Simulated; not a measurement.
C₂H₈AsGa⁺, that is GaMe2(AsH2) with one electron fewer. Total charge 1; doublet. Geometry PBE-D4/def2-SVP, that of the neutral singlet; atoms count from 1.

| atom | x (Å) | y (Å) | z (Å) |
| --- | --- | --- | --- |
| Ga1 | 0.037 | -0.085 | -0.143 |
| C2 | -1.246 | 1.414 | -0.384 |
| H3 | -1.484 | 1.539 | -1.461 |
| H4 | -0.854 | 2.374 | 0.007 |
| H5 | -2.201 | 1.182 | 0.132 |
| C6 | 1.817 | 0.195 | 0.694 |
| H7 | 2.399 | -0.740 | 0.802 |
| H8 | 1.693 | 0.659 | 1.695 |
| H9 | 2.404 | 0.910 | 0.078 |
| As10 | -0.529 | -2.283 | -1.072 |
| H11 | -0.055 | -2.985 | 0.215 |
| H12 | -1.980 | -2.181 | -0.564 |

**Question.** Estimate the Mulliken populations from the PBE0/def2-TZVP orbitals of the program.

**Answer.** 
```csv
atom,charge (e),spin (α − β)
Ga1,0.51,0.13
C2,-0.51,0.09
H3,0.19,0.00
H4,0.20,0.02
H5,0.18,0.00
C6,-0.50,0.09
H7,0.18,0.00
H8,0.20,0.01
H9,0.20,0.01
As10,0.04,0.72
H11,0.16,-0.02
H12,0.16,-0.02
```
Mulliken values depend strongly on the basis.

**Question.** Where does the spin sit?

**Answer.** Summed by element: Ga 0.13, C 0.18, H -0.02, As 0.72, of 1 unpaired in all. Largest on single atoms: As10 0.72, Ga1 0.13, C6 0.09.

**Question.** And the Mayer bond orders between heavy atoms (over 0.3)?

**Answer.** Ga1–C2 0.98 (1.99 Å); Ga1–C6 0.99 (1.99 Å); Ga1–As10 0.66 (2.45 Å).
